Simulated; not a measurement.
Consider the substitution at a C–Si bond: `C[Si](O)(F)[TeH]` + `[CH3][GeH2][SH]` → `C[S][GeH2][CH3]` + `O[SiH](F)[TeH]`.

Gas-phase electronic energies from the program, PBE0-D4/def2-TZVP geometries. CCSD(T)/CBS adds triple-zeta CCSD(T) − MP2 to the extrapolated MP2 energy (def2 sets, frozen cores). def2 core potentials past Kr. For Ge, Te outer-core shells are correlated without core-valence functions, which leaves a few kJ/mol of doubt a bond. Scalar relativity is left out up to krypton. Each species was taken in one conformer, which may not be the lowest.

`C[Si](O)(F)[TeH]`:

Cartesian coordinates in Å:
```
C -0.068 0.130 -1.459
Si -0.225 0.092 0.376
O -1.633 -0.654 0.734
F -0.225 1.593 0.923
Te 1.616 -1.088 1.590
H -0.039 -0.885 -1.858
H 0.849 0.643 -1.755
H -0.922 0.655 -1.897
H -1.833 -0.807 1.659
H 2.481 0.322 1.688
```

`[CH3][GeH2][SH]`:

```xyz
9

C    -1.146   -0.215    0.764
Ge    0.652   -0.028    0.046
S     0.386    0.639   -2.066
H    -1.100   -0.541    1.804
H    -1.704   -0.954    0.188
H    -1.669    0.740    0.717
H     1.416   -1.365    0.068
H     1.466    1.029    0.817
H     1.700    0.696   -2.337
```

`C[S][GeH2][CH3]`:

Cartesian coordinates in Å:
```
C -0.185 1.651 -1.249
S 1.405 0.933 -0.755
Ge 0.707 -1.051 -0.046
C -0.422 -0.878 1.536
H 0.031 2.632 -1.675
H -0.675 1.042 -2.010
H -0.849 1.784 -0.395
H 1.987 -1.845 0.261
H -0.081 -1.729 -1.188
H -0.740 -1.865 1.878
H 0.133 -0.385 2.334
H -1.311 -0.288 1.308
```

`O[SiH](F)[TeH]`:

Z-matrix (Å, degrees):
```
Si
F 1 1.594
Te 1 2.490 2 106.9
O 1 1.628 2 112.0 3 119.9
H 1 1.473 2 107.4 3 -124.2
H 3 1.656 1 90.4 2 -28.0
H 4 0.959 1 118.2 2 -70.1
```

```tsv
species	CCSD/CBS(def2) energy (Eh)
`C[Si](O)(F)[TeH]`	-772.95692
`[CH3][GeH2][SH]`	-2515.55006
`C[S][GeH2][CH3]`	-2554.79790
`O[SiH](F)[TeH]`	-733.68175
```

(1) Work out ΔE.

Largest T1 diagnostic among the species: 0.012.

Results:

(1) ΔE = (-2554.79790) + (-733.68175) − (-772.95692) − (-2515.55006) = 0.02733 Eh = +71.8 kJ/mol. CCSD(T)/CBS gives +70.8 kJ/mol.

From PBE to PBE0 (25 % exact exchange), in def2-TZVPP and without D4, ΔE moves by +3.1 kJ/mol.

Wall times of runs on species here (7 to 12 atoms): PBE0-D4/def2-TZVPP single point (4 runs), 1.6 to 3.2 s each on 2 to 4 threads; PBE0-D4/def2-TZVP relaxation (4 runs), 13 to 43 s each on 2 to 4 threads; PBE0-D4/def2-TZVP vibrational analysis (3 runs), 74 s to 1.7 min each on 2 to 4 threads; CCSD(T)/def2-TZVPP single point (4 runs), 5.5 s to 3.1 min each on 2 to 4 threads, plus one NVIDIA H100 GPU for one of the runs. They ran on various AMD EPYC and Arm Neoverse processors. The hosts and some GPUs were shared, and the program was a development build.
